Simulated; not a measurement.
`S=C[CH2][GeH3]` + `BNC` → `B[N](C)[GeH3]` + `CC=S` at 298.15 K and 1 bar (ligand exchange at a Ge–C bond).

Computed with an electronic-structure code on PBE0-D4/def2-TZVP structures; ΔE is electronic, products minus reactants. CBS: MP2 limit from def2 TZ/QZ plus the TZ coupled-cluster correction, frozen cores. For Ge outer-core shells are correlated without core-valence functions, which leaves a few kJ/mol of doubt a bond. Scalar relativity is left out up to krypton. Each species was taken in one conformer, which may not be the lowest.

| species | CCSD(T)/CBS energy (Eh) | H − E (kJ/mol) | S (J/(mol·K)) |
| --- | --- | --- | --- |
| `S=C[CH2][GeH3]` | -2553.57019 | 196.7 | 338.8 |
| `BNC` | -121.18426 | 215.2 | 268.0 |
| `B[N](C)[GeH3]` | -2198.49616 | 255.3 | 333.9 |
| `CC=S` | -476.26007 | 153.8 | 272.4 |

H − E and S are ideal-gas, rigid-rotor, harmonic terms from PBE0-D4/def2-TZVP, for one conformer and one mirror image of each species. 1 Eh = 2625.50 kJ/mol, R = 8.31446 J/(mol·K).

Question: By hand: ΔE, ΔH, ΔS and ΔG.

Answer: ΔE = (-2198.49616) + (-476.26007) − (-2553.57019) − (-121.18426) = -0.00178 Eh = -4.7 kJ/mol. Δ(H − E) = 255.3 + 153.8 − 196.7 − 215.2 = -2.8, so ΔH = -7.5 kJ/mol. ΔS = 333.9 + 272.4 − 338.8 − 268.0 = -0.5 J/(mol·K). ΔG = -7.5 − 298.15 × (-0.5)/1000 = -7.4 kJ/mol.

Question: By hand: the equilibrium constant, and the temperature at which ΔG would vanish if ΔH and ΔS stayed fixed.

Answer: log₁₀ K = −ΔG/(RT ln 10) = 1.3. ΔG = 0 at ΔH/ΔS = 15000 K, far beyond where these terms or the molecules hold.

The number of gas molecules stays the same, so ΔS is small and ΔH decides. A doubt of 5 kJ/mol in ΔE shifts log₁₀ K by 0.9 here. Other conformers and mirror images would add mixing entropy, several J/(mol·K) or more a flexible species. These are equilibria of isolated gas molecules and say nothing of rates. Largest T1 diagnostic: 0.016 (customary marks: 0.02 for closed shells, 0.045 for open ones).

Wall times of runs on species here (7 to 12 atoms): PBE0-D4/def2-TZVP relaxation (4 runs), 4.7 to 41 s each on 2 to 4 threads, plus one NVIDIA H100 GPU for one of the runs; PBE0-D4/def2-TZVP vibrational analysis (4 runs), 28 s to 2 min each on 2 to 4 threads, plus one NVIDIA H100 GPU for one of the runs. They ran on various AMD EPYC and Arm Neoverse processors (where recorded). Some hosts and some GPUs were shared with other jobs. The program was a development build.
